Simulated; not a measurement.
`c1csc(-c2cnc(-c3cnc(-c4cnc(-c5cnc(-c6cnc(-c7cnc(-c8cnc(-c9cncs9)s8)s7)s6)s5)s4)s3)s2)n1` with charge -1. Total charge -1; doublet. Geometry PBE-D4/def2-SVP, that of the neutral singlet; atoms count from 1.

Cartesian coordinates in Å:
```
C -13.288 -6.851 0.063
C -13.058 -7.365 1.326
S -11.520 -6.830 1.909
C -11.295 -5.942 0.394
C -10.105 -5.167 0.133
C -8.964 -4.957 0.908
N -8.004 -4.166 0.368
C -8.362 -3.735 -0.834
C -7.548 -2.876 -1.653
C -7.793 -2.330 -2.917
N -6.820 -1.548 -3.437
C -5.787 -1.455 -2.608
C -4.610 -0.681 -2.911
C -4.395 0.078 -4.068
N -3.213 0.729 -4.150
C -2.463 0.512 -3.079
C -1.153 1.084 -2.900
C -0.499 1.949 -3.787
N 0.732 2.367 -3.420
C 1.093 1.858 -2.252
C 2.356 2.132 -1.619
C 3.365 2.973 -2.104
N 4.475 3.082 -1.337
C 4.386 2.345 -0.241
C 5.411 2.257 0.762
C 5.467 1.512 1.945
N 6.588 1.644 2.689
C 7.442 2.489 2.122
C 8.721 2.817 2.699
C 9.255 2.309 3.888
N 10.480 2.763 4.240
C 10.949 3.630 3.358
C 12.234 4.279 3.477
C 13.167 4.099 4.500
N 14.315 4.827 4.395
C 14.302 5.570 3.316
S 12.859 5.434 2.329
S 9.858 3.939 1.997
S 6.884 3.179 0.596
S 2.863 1.446 -0.097
S -0.124 0.795 -1.521
S -3.214 -0.548 -1.873
S -5.976 -2.356 -1.100
S -9.946 -4.304 -1.374
N -12.303 -6.058 -0.451
H -14.195 -7.045 -0.527
H -13.699 -8.015 1.933
H -8.815 -5.393 1.907
H -8.718 -2.504 -3.487
H -5.141 0.148 -4.872
H -0.955 2.276 -4.732
H 3.272 3.518 -3.053
H 4.660 0.844 2.283
H 8.717 1.579 4.510
H 13.000 3.417 5.345
H 15.114 6.246 3.010
```

Single mean-field runs in def2-SVP are fitted with def2-universal-jkfit.

(1) Estimate the Mulliken populations of the heavy atoms from the PBE0/def2-SVP orbitals of the program.

(2) Where does the spin sit?

(3) And the Mayer bond orders between heavy atoms (over 0.3, the first 40 of 53)?

Answers

(1) 
```
atom  charge (e)  spin (α − β)
  C1        0.08         -0.01
  C2       -0.14          0.02
  S3        0.09          0.01
  C4       -0.07         -0.01
  C5       -0.12          0.04
  C6        0.08         -0.02
  N7       -0.19          0.02
  C8       -0.04          0.01
  C9       -0.14          0.04
 C10        0.08         -0.01
 N11       -0.19          0.01
 C12       -0.05          0.03
 C13       -0.14          0.03
 C14        0.10          0.00
 N15       -0.18          0.00
 C16       -0.05          0.06
 C17       -0.13          0.01
 C18        0.10          0.02
 N19       -0.18         -0.01
 C20       -0.06          0.09
 C21       -0.12          0.00
 C22        0.10          0.04
 N23       -0.18         -0.02
 C24       -0.05          0.11
 C25       -0.12         -0.02
 C26        0.07          0.06
 N27       -0.18         -0.04
 C28       -0.07          0.10
 C29       -0.12         -0.04
 C30        0.09          0.07
 N31       -0.17         -0.04
 C32       -0.05          0.10
 C33       -0.15         -0.04
 C34        0.09          0.07
 N35       -0.18         -0.03
 C36       -0.01          0.06
 S37        0.09          0.01
 S38        0.11          0.02
 S39        0.14          0.04
 S40        0.08          0.05
 S41        0.09          0.05
 S42        0.10          0.04
 S43        0.15          0.04
 S44        0.15          0.03
 N45       -0.19          0.02
```
Mulliken values depend strongly on the basis.

(2) Summed by element: C 0.81, S 0.29, N -0.08, H -0.02, of 1 unpaired in all. Largest on single atoms: C24 0.11, C28 0.10, C32 0.10.

(3) C1–C2 1.56 (1.38 Å); C1–N45 1.33 (1.37 Å); C2–S3 1.14 (1.73 Å); S3–C4 1.11 (1.77 Å); C4–C5 1.16 (1.44 Å); C4–N45 1.67 (1.32 Å); C5–C6 1.46 (1.40 Å); C5–S44 1.11 (1.74 Å); C6–N7 1.40 (1.36 Å); N7–C8 1.61 (1.33 Å); C8–C9 1.19 (1.44 Å); C8–S44 1.09 (1.77 Å); C9–C10 1.42 (1.40 Å); C9–S43 1.10 (1.75 Å); C10–N11 1.42 (1.35 Å); N11–C12 1.59 (1.33 Å); C12–C13 1.19 (1.44 Å); C12–S43 1.09 (1.77 Å); C13–C14 1.41 (1.40 Å); C13–S42 1.09 (1.74 Å); C14–N15 1.42 (1.35 Å); N15–C16 1.59 (1.33 Å); C16–C17 1.21 (1.44 Å); C16–S42 1.07 (1.77 Å); C17–C18 1.40 (1.40 Å); C17–S41 1.09 (1.74 Å); C18–N19 1.42 (1.35 Å); N19–C20 1.59 (1.32 Å); C20–C21 1.21 (1.44 Å); C20–S41 1.06 (1.77 Å); C21–C22 1.41 (1.40 Å); C21–S40 1.10 (1.75 Å); C22–N23 1.41 (1.35 Å); N23–C24 1.60 (1.32 Å); C24–C25 1.22 (1.44 Å); C24–S40 1.06 (1.77 Å); C25–C26 1.40 (1.40 Å); C25–S39 1.11 (1.75 Å); C26–N27 1.42 (1.35 Å); N27–C28 1.60 (1.33 Å).
